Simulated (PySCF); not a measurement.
Computed with core-valence-separated Tamm–Dancoff BHandHLYP/aug-pcX-1 (pcseg-1 on H) in PySCF, non-relativistic, gas phase, PBE0-D3(BJ)/def2-SVP geometry. The energies are unshifted.

Main lines of an unknown, eV (oscillator strength): C K: 285.3 (0.089), 285.6 (0.012), 285.7 (0.021), 285.9 (0.030), 286.3 (0.029); O K: 529.4 (0.049), 536.0 (0.005). Listed: the first five lines at most of each edge with a tenth or more of its strongest line's intensity; roots within 0.03 eV on the same or equivalent atoms are summed. Only the lowest roots were sought, and the top ones are left out.

Question: Which candidate gives them?
A. `CC(C)(C)C(=O)F`
B. `C=CCO[C@@H](C)F`

Answer: A. 

- `CC(C)(C)C(=O)F`: C K: 285.3 (0.089), 285.6 (0.012), 285.7 (0.021), 285.9 (0.030), 286.3 (0.029); O K: 529.4 (0.049), 536.0 (0.005). First C line listed at 285.3 eV, hole on the acyl halide carbon (1s→π*); first O line listed at 529.4 eV, hole on the carbonyl oxygen (1s→π*).
- `C=CCO[C@@H](C)F`: C K: 282.6 (0.057), 282.6 (0.066), 285.5 (0.011), 285.8 (0.009), 286.2 (0.008); O K: 533.7 (0.018), 534.5 (0.005), 534.9 (0.003), 535.0 (0.002), 535.2 (0.004). First C line listed at 282.6 eV, hole on the terminal =CH2 carbon (1s→π*); first O line listed at 533.7 eV, hole on the ether oxygen.

One conformer each; other structures than these candidates weren't tested.

The values belong to the conformer `[CH3:1][C:2]([CH3:3])([CH3:4])[C:5](=[O:6])[F:7]`: C1–C2–C5–O6 1°.

Cost: of two timed runs behind this (inputs of 16 atoms), the shorter needed 26 s of wall time and the longer 28 s, on one thread of Arm Neoverse V2 (where recorded). Some hosts were shared, so the times are rough.
